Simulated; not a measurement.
Reaction (formal exchange of groups at the Si–O bond): `CO[Si](F)(Cl)Cl` + `C[SiH](O)O` → `O[SiH](O)[Si](F)(Cl)Cl` + `COC`

Calculated with an electronic-structure code (gas phase, PBE0-D4/def2-TZVP geometries, no zero-point term in ΔE). CCSD(T)/CBS adds triple-zeta CCSD(T) − MP2 to the extrapolated MP2 energy (def2 sets, frozen cores). Functionals use def2-TZVPP. One conformer a species, not always the lowest.

CCSD(T)/CBS gives +53.8 kcal/mol.

(1) Another level gave +54.2 kcal/mol. Which?
A. PBE0/def2-TZVPP
B. PBE-D4/def2-TZVPP
C. ωB97M-V/def2-TZVPP
D. r2SCAN-D4/def2-TZVPP

Largest T1 diagnostic among the species: 0.012.

Answers

(1) C. ωB97M-V 54.2, PBE-D4 46.0, r2SCAN-D4 52.4, PBE0 49.3 kcal/mol.

From PBE to PBE0 (25 % exact exchange), in def2-TZVPP and without D4, ΔE moves by +3.1 kcal/mol.

CCSD(T)/CBS has its own doubt, a few kJ/mol and more with outer-core shells, so smaller differences from it don't rank the levels.

Wall times of runs on species here: PBE0-D4/def2-TZVP vibrational analysis (3 runs), 36 s to 1.9 min each. They ran on 2 to 4 threads of Arm Neoverse V1 (where recorded). Some shared hosts; development build.
